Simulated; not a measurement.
Relaxation of (NaMe)2 ring (C2H6Na2) with RKS r2SCAN-D4/def2-SVP.

```sh
$ dft run in.yaml --threads 4 --pin off --events-out ev --progress --plain --max-ram 3916MiB
```

```yaml
crystal:
  periodic: [false, false, false]
  atoms:
    - {symbol: Na, position_ang: [-1.385570, 0.356600, -0.081900]}
    - {symbol: C, position_ang: [-0.121150, 0.068380, 2.188960]}
    - {symbol: Na, position_ang: [1.417690, 0.274930, 0.065600]}
    - {symbol: C, position_ang: [0.122380, -0.066090, -2.189170]}
    - {symbol: H, position_ang: [-0.201850, 0.958730, 2.811890]}
    - {symbol: H, position_ang: [-0.980200, -0.557940, 2.451010]}
    - {symbol: H, position_ang: [0.743600, -0.482660, 2.573710]}
    - {symbol: H, position_ang: [0.993530, -0.673440, -2.453090]}
    - {symbol: H, position_ang: [-0.735510, -0.668730, -2.505570]}
    - {symbol: H, position_ang: [0.147090, 0.790220, -2.861440]}
basis:
  gaussian: {orbitals: def2-SVP}
hamiltonian: {xc: r2scan, dispersion: d4}
scf: {omitted_lower_state_checks: [starts]}
output: {orbitals: {seedname: orbitals}}
relax: {f_tol: 0.02, max_steps: 100}
```

Hardware: 4 threads of Intel Xeon on a shared host. Wall time 22 s.

Positions (Å) and forces (eV/Å) at steps 1, 2, 3, 4, 6, 7, 8 of 8:

```xyz
10
step=1 energy=-10995.4226 eV
Na   -1.386    0.357   -0.082    0.399   -0.159    0.021
C    -0.121    0.068    2.189    0.087    0.289   -1.324
Na    1.418    0.275    0.066   -0.414   -0.137   -0.016
C     0.122   -0.066   -2.189   -0.063    0.364    1.329
H    -0.202    0.959    2.812   -0.042    0.469    0.388
H    -0.980   -0.558    2.451   -0.377   -0.334    0.198
H     0.744   -0.483    2.574    0.370   -0.293    0.253
H     0.994   -0.673   -2.453    0.396   -0.339   -0.195
H    -0.736   -0.669   -2.506   -0.369   -0.326   -0.222
H     0.147    0.790   -2.861    0.013    0.466   -0.432
10
step=2 energy=-10995.5626 eV
Na   -1.326    0.182   -0.078   -0.088    0.092    0.000
C    -0.109    0.101    2.045    0.018    0.010   -0.386
Na    1.336    0.099    0.070    0.097    0.085    0.000
C     0.112   -0.020   -2.047   -0.042    0.043    0.395
H    -0.189    1.014    2.658   -0.013    0.129    0.122
H    -0.970   -0.524    2.352   -0.124   -0.118    0.212
H     0.753   -0.448    2.473    0.103   -0.104    0.222
H     0.990   -0.628   -2.340    0.140   -0.141   -0.212
H    -0.738   -0.630   -2.413   -0.097   -0.125   -0.218
H     0.141    0.854   -2.719    0.005    0.129   -0.134
10
step=3 energy=-10995.5698 eV
Na   -1.350    0.217   -0.079    0.023   -0.087    0.007
C    -0.105    0.059    2.009    0.004    0.047   -0.029
Na    1.369    0.135    0.068   -0.020   -0.088    0.002
C     0.109   -0.061   -2.009   -0.006    0.047    0.031
H    -0.183    1.023    2.547   -0.017    0.124    0.164
H    -0.973   -0.525    2.387   -0.044   -0.039    0.060
H     0.746   -0.450    2.514    0.040   -0.035    0.070
H     0.988   -0.632   -2.380    0.050   -0.046   -0.064
H    -0.735   -0.635   -2.451   -0.038   -0.042   -0.066
H     0.134    0.869   -2.608    0.007    0.121   -0.176
10
step=4 energy=-10995.5949 eV
Na   -1.326    0.182   -0.076   -0.040   -0.025    0.000
C    -0.109    0.077    2.064    0.002    0.007   -0.025
Na    1.342    0.100    0.068    0.040   -0.028    0.003
C     0.112   -0.046   -2.065   -0.007    0.007    0.027
H    -0.188    1.031    2.627   -0.002    0.026    0.013
H    -0.972   -0.518    2.441   -0.021   -0.004    0.017
H     0.743   -0.440    2.564    0.020   -0.002    0.018
H     0.990   -0.627   -2.430    0.025   -0.006   -0.018
H    -0.730   -0.630   -2.505   -0.018   -0.003   -0.019
H     0.139    0.873   -2.688    0.001    0.028   -0.016
10
step=6 energy=-10995.6012 eV
Na   -1.339    0.036   -0.072    0.021   -0.004    0.002
C    -0.110    0.065    2.074   -0.009    0.051    0.101
Na    1.347   -0.059    0.073   -0.024   -0.003   -0.002
C     0.111   -0.059   -2.074    0.005    0.047   -0.106
H    -0.186    1.092    2.509    0.006   -0.124   -0.052
H    -0.974   -0.473    2.534    0.047    0.043   -0.037
H     0.744   -0.381    2.639   -0.041    0.032   -0.041
H     0.997   -0.579   -2.513   -0.045    0.038    0.034
H    -0.725   -0.584   -2.597    0.044    0.042    0.040
H     0.135    0.941   -2.573   -0.005   -0.123    0.061
10
step=7 energy=-10995.6022 eV
Na   -1.338    0.044   -0.072    0.008   -0.004    0.001
C    -0.109    0.066    2.071   -0.004    0.013    0.042
Na    1.345   -0.050    0.073   -0.009   -0.003   -0.001
C     0.111   -0.057   -2.071    0.002    0.011   -0.043
H    -0.186    1.086    2.512    0.002   -0.037   -0.019
H    -0.973   -0.474    2.525    0.018    0.015   -0.014
H     0.745   -0.384    2.630   -0.015    0.012   -0.016
H     0.996   -0.581   -2.504   -0.017    0.014    0.013
H    -0.725   -0.585   -2.588    0.017    0.015    0.015
H     0.136    0.935   -2.576   -0.001   -0.036    0.021
10
step=8 energy=-10995.6024 eV
Na   -1.337    0.035   -0.072    0.000   -0.001    0.000
C    -0.109    0.066    2.070    0.000    0.001    0.001
Na    1.342   -0.061    0.073    0.000   -0.001    0.000
C     0.111   -0.058   -2.070    0.000    0.000   -0.002
H    -0.186    1.088    2.502    0.000    0.000   -0.001
H    -0.973   -0.471    2.527    0.000    0.000    0.000
H     0.745   -0.379    2.632    0.000    0.001    0.000
H     0.996   -0.578   -2.505    0.000    0.000    0.000
H    -0.725   -0.581   -2.591    0.000    0.001    0.000
H     0.136    0.938   -2.566    0.000    0.000    0.002
```
